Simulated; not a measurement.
One composition, many first guesses: OW2. Multiplicity 1 throughout.

Method: PBE/def2-TZVP with def2 ECPs, restricted as run.

```tsv
	start	first stationary point	final structure	point group	ΔE (kcal/mol)
A	planar ring, atoms in the order W-O-W	minimum	network as at the start; planar, 3 bonds (1 O with 2 neighbours, 2 W with 2 neighbours)	C2v	0.0
B	linear chain, atoms in the order O-W-W	minimum	a linear chain O–W–W; against C: W–W 2.04 against 2.15 Å; sorted bond angles differing by up to 83°	C∞v	39.2
C	zigzag chain, atoms in the order O-W-W	minimum	network as at the start; a bent chain O–W–W	Cs	2.1
D	linear chain, atoms in the order O-W-W	minimum	network as at the start; a linear chain O–W–W; against C: W–W 2.04 against 2.15 Å; sorted bond angles differing by up to 83°	C∞v	39.2
E	planar ring, atoms in the order W-W-O	minimum	network as at the start; planar, 3 bonds (1 O with 2 neighbours, 2 W with 2 neighbours)	C2v	0.0
```

ΔE is the electronic energy of the final structure above the lowest one found. Bonds are judged by distance (1.2 times the sum of covalent radii, 1.32 for bridging hydrogen, 1.5 where pieces are held stiffly; atoms across a flat four-ring of two O, N, S or halogen bridges, and doubly bridged s-block atoms, are not joined). An optimiser finds the nearest stationary point, so a lower structure may exist.
Spin–orbit coupling is left out, which matters for heavy atoms. The multiplicity was held at 1; other spin states were not compared, and one may lie lower.
